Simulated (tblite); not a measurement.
C3H13BrOSi3.
Atom-mapped SMILES: `[CH3:1][SiH2:2][C@@:3]([SiH3:4])([Br:5])[CH2:6][O:7][SiH3:8]` (hydrogens: H9, H10, H11 on C1; H12, H13 on Si2; H14, H15, H16 on Si4; H17, H18 on C6; H19, H20, H21 on Si8)

Computed with GFN2-xTB (tblite), gas phase: L-BFGS steps from a force-field or distance-geometry start until the largest atomic force falls under 0.01 eV/Å.

The end geometry, which sets the zero of energy:
```
atom  x, y, z in Å
C1     -2.1908    1.5925   -0.3632
Si2    -1.7268   -0.0582    0.4422
C3     -0.3968   -0.9346   -0.6249
Si4     0.2775   -2.5704    0.0888
Br5    -1.2589   -1.4329   -2.3328
C6      0.7259    0.0180   -0.9602
O7      1.2385    0.4738    0.2545
Si8     2.5278    1.4280    0.5019
H9     -1.3738    2.3061   -0.2968
H10    -3.0487    2.0296    0.1379
H11    -2.4494    1.4721   -1.4126
H12    -2.8782   -0.9684    0.4529
H13    -1.1963    0.1208    1.7942
H14     0.9608   -2.3013    1.3493
H15     1.1927   -3.1266   -0.9103
H16    -0.8735   -3.4504    0.2734
H17     1.5184   -0.4748   -1.5427
H18     0.3681    0.8704   -1.5552
H19     2.5278    1.4242    1.9545
H20     3.7286    0.8445   -0.1024
H21     2.3181    2.7545   -0.0870
```

Question: These geometries come from the run, each turned onto the end geometry. Order them by energy, lowest first.
A.
```
atom  x, y, z in Å
C1     -2.2334    1.6189   -0.3404
Si2    -1.7702   -0.0603    0.4069
C3     -0.3939   -0.9350   -0.5961
Si4     0.2857   -2.5642    0.1360
Br5    -1.2188   -1.4592   -2.3231
C6      0.7318    0.0080   -0.9438
O7      1.3168    0.4199    0.2537
Si8     2.5898    1.4097    0.4470
H9     -1.4325    2.3448   -0.2288
H10    -3.1014    2.0237    0.1716
H11    -2.4806    1.5404   -1.3961
H12    -2.9250   -0.9636    0.3521
H13    -1.3043    0.0999    1.7844
H14     0.8139   -2.3485    1.4796
H15     1.3235   -3.0179   -0.7929
H16    -0.8337   -3.5034    0.1397
H17     1.4842   -0.4929   -1.5687
H18     0.3713    0.8830   -1.5044
H19     2.6498    1.4229    1.8970
H20     3.7956    0.8596   -0.1802
H21     2.3222    2.7311   -0.1321
```
B.
```
atom  x, y, z in Å
C1     -2.2813    1.5872   -0.2980
Si2    -1.7951   -0.1045    0.3954
C3     -0.3441   -0.8971   -0.5855
Si4     0.1945   -2.5812    0.1561
Br5    -1.0705   -1.3632   -2.3641
C6      0.8067    0.0434   -0.8716
O7      1.3765    0.4552    0.3350
Si8     2.6581    1.4586    0.3897
H9     -1.4862    2.3216   -0.2057
H10    -3.1402    1.9731    0.2422
H11    -2.5561    1.5178   -1.3471
H12    -2.8952   -1.0578    0.2038
H13    -1.4133   -0.0257    1.8052
H14     0.6650   -2.4058    1.5242
H15     1.2593   -3.1163   -0.6850
H16    -0.9937   -3.4294    0.0730
H17     1.5723   -0.4538   -1.4896
H18     0.4727    0.9291   -1.4376
H19     2.7925    1.5346    1.8315
H20     3.8094    0.8988   -0.3308
H21     2.3596    2.7323   -0.2798
```
C.
```
atom  x, y, z in Å
C1     -2.2514    1.6140   -0.3281
Si2    -1.7754   -0.0657    0.4101
C3     -0.3748   -0.9187   -0.5920
Si4     0.2686   -2.5694    0.1324
Br5    -1.1702   -1.4379   -2.3282
C6      0.7626    0.0158   -0.9307
O7      1.3449    0.4331    0.2647
Si8     2.6164    1.4283    0.4341
H9     -1.4526    2.3434   -0.2231
H10    -3.1211    1.9938    0.2004
H11    -2.5133    1.5483   -1.3815
H12    -2.9257   -0.9712    0.2998
H13    -1.3631    0.0760    1.8091
H14     0.7630   -2.4099    1.4964
H15     1.3293   -3.0405   -0.7649
H16    -0.8799   -3.4746    0.1371
H17     1.5175   -0.4820   -1.5580
H18     0.4021    0.8876   -1.4928
H19     2.6904    1.4526    1.8849
H20     3.7978    0.8656   -0.2276
H21     2.3258    2.7287   -0.1805
```
D.
```
atom  x, y, z in Å
C1     -2.3022    1.5330   -0.2915
Si2    -1.8273   -0.1639    0.3669
C3     -0.3276   -0.8904   -0.5893
Si4     0.1349   -2.5936    0.1472
Br5    -0.9934   -1.2716   -2.4292
C6      0.8375    0.0602   -0.8465
O7      1.4233    0.4932    0.3502
Si8     2.7036    1.4968    0.3743
H9     -1.4831    2.2363   -0.1749
H10    -3.1419    1.9020    0.2897
H11    -2.5960    1.5130   -1.3385
H12    -2.9311   -1.1154    0.1792
H13    -1.4363   -0.1106    1.7780
H14     0.5013   -2.3523    1.5372
H15     1.1990   -3.1829   -0.6586
H16    -1.0875   -3.3945    0.0872
H17     1.6158   -0.4292   -1.4531
H18     0.5211    0.9497   -1.4151
H19     3.0234    1.7138    1.7627
H20     3.8110    0.8815   -0.3330
H21     2.3467    2.7419   -0.2815
```
E.
```
atom  x, y, z in Å
C1     -2.1958    1.5983   -0.3558
Si2    -1.7480   -0.0643    0.4348
C3     -0.4062   -0.9314   -0.6242
Si4     0.2846   -2.5493    0.1166
Br5    -1.2525   -1.4415   -2.3354
C6      0.7123    0.0235   -0.9633
O7      1.2703    0.4325    0.2476
Si8     2.5529    1.3995    0.4775
H9     -1.3809    2.3113   -0.2593
H10    -3.0655    2.0257    0.1333
H11    -2.4303    1.4935   -1.4127
H12    -2.9006   -0.9724    0.4256
H13    -1.2280    0.1031    1.7929
H14     0.8523   -2.2739    1.4317
H15     1.3018   -3.0442   -0.8126
H16    -0.8376   -3.4813    0.1954
H17     1.4778   -0.4573   -1.5895
H18     0.3441    0.8981   -1.5176
H19     2.5848    1.3848    1.9304
H20     3.7483    0.8363   -0.1562
H21     2.3072    2.7260   -0.0977
```

Answer: E (0.003 eV), A (0.014 eV), C (0.025 eV), B (0.060 eV), D (0.152 eV).

In the order of the answer:

| step | E above end (eV) | largest force (eV/Å) | rms force component (eV/Å) | rms distance from end (Å) | rms bond change (Å) | bond most changed (Å) |
| --- | --- | --- | --- | --- | --- | --- |
| 62 | 0.003 | 0.02 | 0.007 | 0.064 | 0.001 | C3–Br5 -0.001 |
| 34 | 0.014 | 0.10 | 0.028 | 0.101 | 0.002 | C3–Br5 +0.007 |
| 28 | 0.025 | 0.10 | 0.030 | 0.128 | 0.002 | C3–Si4 +0.006 |
| 21 | 0.060 | 0.17 | 0.052 | 0.198 | 0.004 | C3–Si4 +0.009 |
| 6 | 0.152 | 0.35 | 0.108 | 0.273 | 0.008 | C3–Br5 +0.017 |

What follows is the cost of the whole relaxation. Time: 2.1 s wall. Hardware: Arm Neoverse N1, one thread, on a shared host.
